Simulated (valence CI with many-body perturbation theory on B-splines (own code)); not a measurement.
Forbidden lines of Es XCIII

Method: configuration interaction combined with many-body perturbation theory (CI+MBPT): five valence electrons over a frozen Dirac-Fock core [He], a basis of 11 s, 11 p, 10 d, 8 f, 5 g, 2 h functions for each j, with the one-electron correlation potential Σ1 (screened to all orders), the two-electron term Σ2, the three-electron term Σ3, Breit, model QED; selected single and double excitations, second order for the rest, scaled by the run's own slope (own B-spline code, finite nucleus).

The last digits are not significant, and no measured levels were compared; by estimate large intervals hold to a few tenths of a per cent, small ones and those within an open d or f shell to about a per cent. Among the levels kept, up to 7900 cm⁻¹ of a level comes from second order outside the variational space, and about a tenth of that is noise between levels of different J, which matters for small intervals.

Lines 51 to 100 of 100 in falling wavelength, among levels below 28508 eV, chosen from the decays that carry over 1 % of a level's rate. Wavelengths and rates use the calculated energies. Electric multipoles are in the length gauge, E1 and E2 with the static RPA response of the core. S is in atomic units (e²a₀⁴ for E2 and M2, e²a₀⁶ for E3), for M1 in squared Bohr magnetons. Weak lines are less certain than strong ones. Lines between different terms over intervals too small for the method are left out, as are lines whose strength nearly cancels. The highest levels of a list are the least certain.

Levels are named by their leading jj configuration (3d3/2^4 stands for four electrons in 3d with j = 3/2), which in mixed levels can hold well under half, so a name can repeat and another be missing. Letters in brackets count levels of one name in rising energy.

```
λ vac (Å)                               Upper                       Lower  Type   A (s⁻¹)  S (a.u.)
   0.7875  (2s^2 2p1/2 2p3/2 3p1/2) J=3/2 [b]  (2s^2 2p1/2 2p3/2^2) J=3/2    M1  6.12e+11  4.43e-02
   0.7863          (2s^2 2p3/2^2 3p1/2) J=1/2        (2s^2 2p3/2^3) J=3/2    E2  7.89e+12  4.24e-06
   0.7863          (2s^2 2p3/2^2 3p1/2) J=1/2        (2s^2 2p3/2^3) J=3/2    M1  6.71e+11  2.42e-02
   0.7249      (2s 2p1/2^2 2p3/2 3p3/2) J=7/2  (2s 2p1/2^2 2p3/2^2) J=3/2    E2  4.14e+11  5.92e-07
   0.7179      (2s 2p1/2^2 2p3/2 3p3/2) J=7/2  (2s 2p1/2^2 2p3/2^2) J=5/2    E2  3.95e+12  5.39e-06
   0.7175  (2s^2 2p1/2 2p3/2 3p3/2) J=3/2 [b]  (2s^2 2p1/2 2p3/2^2) J=1/2    E2  3.23e+12  2.20e-06
   0.7172  (2s^2 2p1/2 2p3/2 3p3/2) J=5/2 [b]  (2s^2 2p1/2 2p3/2^2) J=1/2    E2  3.32e+12  3.38e-06
   0.7167  (2s 2p1/2^2 2p3/2 3p3/2) J=1/2 [b]  (2s 2p1/2^2 2p3/2^2) J=3/2    E2  1.01e+13  3.42e-06
   0.7160          (2s^2 2p1/2^2 3p3/2) J=3/2  (2s^2 2p1/2^2 2p3/2) J=3/2    E2  8.32e+12  5.59e-06
   0.7159  (2s^2 2p1/2 2p3/2 3p3/2) J=5/2 [a]  (2s^2 2p1/2 2p3/2^2) J=5/2    E2  1.32e+12  1.33e-06
   0.7157  (2s^2 2p1/2 2p3/2 3p3/2) J=1/2 [a]  (2s^2 2p1/2 2p3/2^2) J=5/2    E2  1.82e+12  6.10e-07
   0.7155  (2s^2 2p1/2 2p3/2 3p3/2) J=3/2 [a]  (2s^2 2p1/2 2p3/2^2) J=5/2    E2  4.47e+12  2.99e-06
   0.7154      (2s^2 2p1/2 2p3/2 3p3/2) J=7/2  (2s^2 2p1/2 2p3/2^2) J=5/2    E2  5.98e+12  8.00e-06
   0.7151  (2s^2 2p1/2 2p3/2 3p3/2) J=5/2 [a]  (2s^2 2p1/2 2p3/2^2) J=3/2    E2  5.28e+12  5.29e-06
   0.7149  (2s^2 2p1/2 2p3/2 3p3/2) J=1/2 [a]  (2s^2 2p1/2 2p3/2^2) J=3/2    E2  4.93e+12  1.64e-06
   0.7147  (2s^2 2p1/2 2p3/2 3p3/2) J=3/2 [a]  (2s^2 2p1/2 2p3/2^2) J=3/2    E2  1.96e+12  1.31e-06
   0.7146      (2s^2 2p1/2 2p3/2 3p3/2) J=7/2  (2s^2 2p1/2 2p3/2^2) J=3/2    E2  6.73e+11  8.95e-07
   0.7119  (2s^2 2p1/2 2p3/2 3p3/2) J=1/2 [b]  (2s^2 2p1/2 2p3/2^2) J=5/2    E2  1.10e+13  3.58e-06
   0.7112  (2s^2 2p1/2 2p3/2 3p3/2) J=1/2 [b]  (2s^2 2p1/2 2p3/2^2) J=3/2    E2  5.82e+12  1.89e-06
   0.6969      (2s 2p1/2^2 2p3/2 3d5/2) J=9/2  (2s 2p1/2^2 2p3/2^2) J=5/2    M2  8.31e+11  1.22e-06
   0.6969      (2s 2p1/2^2 2p3/2 3d5/2) J=9/2  (2s 2p1/2^2 2p3/2^2) J=5/2    E3  5.47e+10  1.39e-07
   0.6945      (2s^2 2p1/2 2p3/2 3d5/2) J=9/2  (2s^2 2p1/2 2p3/2^2) J=5/2    M2  8.32e+11  1.20e-06
   0.6945      (2s^2 2p1/2 2p3/2 3d5/2) J=9/2  (2s^2 2p1/2 2p3/2^2) J=5/2    E3  5.57e+10  1.38e-07
   0.5378  (2s^2 2p1/2 2p3/2 3p3/2) J=5/2 [a]  (2s^2 2p1/2^2 2p3/2) J=3/2    E2  1.71e+12  4.12e-07
   0.5378  (2s^2 2p1/2 2p3/2 3p3/2) J=5/2 [a]  (2s^2 2p1/2^2 2p3/2) J=3/2    M1  7.66e+11  2.65e-02
   0.5377  (2s^2 2p1/2 2p3/2 3p3/2) J=1/2 [a]  (2s^2 2p1/2^2 2p3/2) J=3/2    E2  3.81e+12  3.06e-07
   0.5377  (2s^2 2p1/2 2p3/2 3p3/2) J=1/2 [a]  (2s^2 2p1/2^2 2p3/2) J=3/2    M1  5.09e+11  5.86e-03
   0.5376  (2s^2 2p1/2 2p3/2 3p3/2) J=3/2 [a]  (2s^2 2p1/2^2 2p3/2) J=3/2    E2  7.50e+12  1.20e-06
   0.5376      (2s^2 2p1/2 2p3/2 3p3/2) J=7/2  (2s^2 2p1/2^2 2p3/2) J=3/2    E2  8.75e+12  2.80e-06
   0.5367  (2s^2 2p1/2 2p3/2 3p3/2) J=3/2 [b]  (2s^2 2p1/2^2 2p3/2) J=3/2    E2  9.15e+11  1.45e-07
   0.5367  (2s^2 2p1/2 2p3/2 3p3/2) J=3/2 [b]  (2s^2 2p1/2^2 2p3/2) J=3/2    M1  8.02e+11  1.84e-02
   0.5365  (2s^2 2p1/2 2p3/2 3p3/2) J=5/2 [b]  (2s^2 2p1/2^2 2p3/2) J=3/2    E2  6.81e+12  1.62e-06
   0.5356  (2s^2 2p1/2 2p3/2 3p3/2) J=1/2 [b]  (2s^2 2p1/2^2 2p3/2) J=3/2    E2  4.70e+12  3.70e-07
   0.5296          (2s^2 2p1/2^2 4p3/2) J=3/2  (2s^2 2p1/2^2 2p3/2) J=3/2    E2  3.66e+12  5.45e-07
   0.5265      (2s 2p1/2^2 2p3/2 3p3/2) J=7/2  (2s^2 2p1/2^2 2p3/2) J=3/2    M2  8.99e+11  2.60e-07
   0.5257      (2s^2 2p1/2 2p3/2 3d5/2) J=9/2  (2s^2 2p1/2^2 2p3/2) J=3/2    E3  1.94e+11  6.84e-08
   0.5244          (2s^2 2p1/2^2 4f5/2) J=5/2  (2s^2 2p1/2^2 2p3/2) J=3/2    E2  1.23e+13  2.62e-06
   0.5230  (2s 2p1/2^2 2p3/2 3d3/2) J=5/2 [a]  (2s^2 2p1/2^2 2p3/2) J=3/2    E2  3.21e+13  6.74e-06
   0.5227          (2s^2 2p1/2^2 4f7/2) J=7/2  (2s^2 2p1/2^2 2p3/2) J=3/2    E2  9.12e+13  2.54e-05
   0.5200  (2s 2p1/2^2 2p3/2 3d3/2) J=3/2 [b]  (2s^2 2p1/2^2 2p3/2) J=3/2    E2  4.02e+13  5.46e-06
   0.5198  (2s 2p1/2^2 2p3/2 3d3/2) J=5/2 [b]  (2s^2 2p1/2^2 2p3/2) J=3/2    E2  2.53e+13  5.13e-06
   0.5195  (2s 2p1/2^2 2p3/2 3d3/2) J=1/2 [b]  (2s^2 2p1/2^2 2p3/2) J=3/2    E2  5.46e+13  3.69e-06
   0.5143  (2s 2p1/2^2 2p3/2 3d5/2) J=5/2 [a]  (2s^2 2p1/2^2 2p3/2) J=3/2    E2  4.82e+13  9.30e-06
   0.5139  (2s 2p1/2^2 2p3/2 3d5/2) J=3/2 [a]  (2s^2 2p1/2^2 2p3/2) J=3/2    E2  9.69e+13  1.24e-05
   0.5133      (2s 2p1/2^2 2p3/2 3d5/2) J=1/2  (2s^2 2p1/2^2 2p3/2) J=3/2    E2  9.76e+13  6.22e-06
   0.5118  (2s 2p1/2^2 2p3/2 3d5/2) J=7/2 [b]  (2s^2 2p1/2^2 2p3/2) J=3/2    E2  5.38e+13  1.35e-05
   0.4729          (2s^2 2p1/2^2 5p3/2) J=3/2  (2s^2 2p1/2^2 2p3/2) J=3/2    E2  1.56e+12  1.32e-07
   0.4700          (2s^2 2p1/2^2 5f7/2) J=7/2  (2s^2 2p1/2^2 2p3/2) J=3/2    E2  2.43e+13  3.99e-06
   0.4459          (2s^2 2p1/2^2 6f5/2) J=5/2  (2s^2 2p1/2^2 2p3/2) J=3/2    E2  3.74e+12  3.53e-07
   0.4455          (2s^2 2p1/2^2 6f7/2) J=7/2  (2s^2 2p1/2^2 2p3/2) J=3/2    E2  1.60e+13  2.00e-06
```

Timing: a run of the calculation behind this took 73 s (wall time) on one thread of AMD EPYC 9B45 (Zen 5). The host was shared with other jobs, which can slow a run.
